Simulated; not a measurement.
Reactions of `SCO[SiH2]S`.

Calculated with an electronic-structure code (gas phase, PBE0-D4/def2-TZVP geometries, no zero-point term in ΔE). CCSD(T)/CBS is the MP2 limit (def2-TZVPP, def2-QZVPP) plus CCSD(T) − MP2 in def2-TZVPP, frozen cores. This one scheme is used for every species, atoms too. Open shells (•) are unrestricted, without spin–orbit coupling. Spin–orbit coupling would lower the free atoms: a little for C, O, S, Si. For Se outer-core shells are correlated without core-valence functions, so the limit isn't a true one: a few kJ/mol of doubt a bond, and 10 to 20 or more in all where bonds break to atoms. Scalar relativity is left out up to krypton. Each species was taken in one conformer, which may not be the lowest.

Q: Order these by ΔE at CCSD(T)/CBS, lowest first. (An estimate is asked.)
A. `SCO[SiH2]S` + NH₃ → `N[SiH2]S` + `OCS`
B. `SCO[SiH2]S` + H₂ → `CO[SiH2]S` + H₂S
C. `SCO[SiH2]S` → `OCS` + `[SiH]S`
D. `SCO[SiH2]S` → C• + 6 H• + O• + 2 S• + Si•
E. `SCO[SiH2]S` + `O[SiH](F)F` → `F[SiH](F)O[SiH2]S` + `OCS`
F. `SCO[SiH2]S` + H₂O → `O[SiH2]OCS` + H₂S
G. `SCO[SiH2]S` + H₂O → `OCO[SiH2]S` + H₂S
H. `SCO[SiH2]S` + `C[SeH]` → `C[Se][SiH2]S` + `OCS`

A: B (-53.2 kJ/mol), F (-44.4 kJ/mol), E (-4.6 kJ/mol), G (+9.1 kJ/mol), H (+36.2 kJ/mol), A (+56.7 kJ/mol), C (+270.7 kJ/mol), D (+3729.0 kJ/mol).

Largest T1 diagnostic: 0.016, for `[SiH]S`.

Wall times of runs on species here (2 to 11 atoms): PBE0-D4/def2-TZVPP single point (15 runs), 0.05 to 4.9 s each on 2 to 4 threads; PBE0-D4/def2-TZVP vibrational analysis (10 runs), 0.15 to 75 s each on 2 threads, plus one NVIDIA H100 GPU for one of the runs. They ran on various AMD EPYC, Arm Neoverse and Intel Xeon processors (where recorded). Some hosts and some GPUs were shared, so the times are rough. The program was a development build.
